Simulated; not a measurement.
Species: Am62+. Configuration: [Ar] 3d10 4s2 4p3 (the NIST ground configuration).

Calculated with a radial shooting solver on a logarithmic mesh with Libxc functionals: non-relativistic Kohn-Sham, PBE, spin-polarised, spherical densities, point nucleus; open shells are filled with parallel spins first (spin-orbit coupling, left out, can overturn this in heavy ions); relativity is left out, which matters for an element this heavy.

Energy parts (hartree):
part                       energy
total                 -24465.1251
kinetic                24463.2775
electron-nucleus      -52666.1522
Hartree                 4046.5993
exchange-correlation    -308.8497

Orbitals (lengths in bohr, moments of r in powers of bohr; r(max) is where P^2 peaks):
| orbital | occ. | eigenvalue (hartree) | r(max) |
|---|---|---|---|
| 1s up | 1 | -4083.717 | 0.01057 |
| 1s down | 1 | -4083.561 | 0.01057 |
| 2s up | 1 | -824.4172 | 0.05707 |
| 2s down | 1 | -824.3370 | 0.05707 |
| 2p up | 3 | -803.3490 | 0.04414 |
| 2p down | 3 | -803.2149 | 0.04415 |
| 3s up | 1 | -303.3694 | 0.1523 |
| 3s down | 1 | -303.2228 | 0.1523 |
| 3p up | 3 | -293.4782 | 0.1424 |
| 3p down | 3 | -293.3139 | 0.1424 |
| 3d up | 5 | -275.4614 | 0.1106 |
| 3d down | 5 | -275.3169 | 0.1106 |
| 4s up | 1 | -154.1893 | 0.3088 |
| 4s down | 1 | -153.4427 | 0.3086 |
| 4p up | 3 | -149.6693 | 0.3026 |
| 4p down | 0 | -148.9301 | 0.3024 |

The highest occupied level is 4p up at -4072.7 eV. Virial ratio -V/T = 2.00008. The density falls to 0.001 e/bohr^3 at r = 0.77 bohr. The spin density at the nucleus is -11.08 e/bohr^3 (1s -12.51, 2s 1.32, 3s -1.98, 4s 2.09).

Cost: the run behind this took 0.12 s of wall time on one thread (processor not recorded).
